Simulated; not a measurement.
Lr II, 102 electrons, occupied as [Hg] 5f14 6p5 6d1 7s2 (not the ground configuration). Method: scalar-relativistic Kohn-Sham, BLYP, spin-polarised, spherical densities, finite nucleus; open shells are filled with parallel spins first (spin-orbit coupling, left out, can overturn this in heavy ions); Fermi nuclear charge, rms radius 5.95 fm (estimated from 0.836 A^(1/3) + 0.57 fm); computed with a radial shooting solver on a logarithmic mesh with Libxc functionals.

Normalised radial functions P(r) = r R(r), r in bohr:

```
   r/bohr * 7s up, o 7s down, + 6d up (the largest magnitude, 0.686, reaches the edge; | marks zero, & curves that meet)
 0.001729                             + &
 0.002013                             + &
 0.002362                             + &
 0.002772                             + &
 0.003227                             + &
 0.003787                             + &
 0.004444                             + &
 0.005173                             + &
 0.006071                             + &
 0.007124                             + &
  0.00836                             +&
 0.009733                             +&
  0.01142                             &
   0.0134                             &
   0.0156                            &|+
  0.01831                           & |+
  0.02149                           & |+
  0.02502                          &  |+
  0.02936                          &  | +
  0.03445                          &  |  +
  0.04043                           & |  +
  0.04706                            &|   +
  0.05523                             |&   +
  0.06481                             | &  +
  0.07545                             |   & +
  0.08854                             |   &+
   0.1039                             |   &
    0.121                             | &
    0.142                            &|
   0.1666                         &   |
   0.1955                      +&     |
   0.2276                     +  &    |
   0.2671                      +   &  |
   0.3134                          +  | &
   0.3648                             | +   &
   0.4282                             |      +&
   0.5024                             |     o*   +
   0.5849                             | &         +
   0.6864                        &    |        +
   0.8055                  &          |  +
   0.9453                &       +    |
      1.1                + *o         |
    1.291         +               &   |
    1.515    +                        |    &
    1.764  +                          |             &
     2.07  +                          |                    &
     2.43    +                        |                        o*
    2.828       +                     |                         &
    3.319           +                 |                      *o
    3.895                +            |                  &
    4.571                    +        |            &
    5.321                       +     |       *o
    6.245                          +  |   *o
    7.328                            +| &
    8.531                            +|&
    10.01                             &
```

7s up: eigenvalue -12.403 eV, 6 radial nodes at r = 0.0123, 0.0523, 0.135, 0.293, 0.608, 1.39 bohr, <r> = 3.07 bohr, 90 % of the charge inside 4.43 bohr. 7s down: eigenvalue -11.868 eV, 6 radial nodes at r = 0.0123, 0.0523, 0.135, 0.293, 0.608, 1.39 bohr, <r> = 3.12 bohr, 90 % of the charge inside 4.52 bohr. 6d up: eigenvalue -9.601 eV, 3 radial nodes at r = 0.133, 0.345, 0.855 bohr, <r> = 2.47 bohr, 90 % of the charge inside 3.82 bohr.

Time and hardware: the run behind this took 0.55 s (wall time) on one thread (processor not recorded).
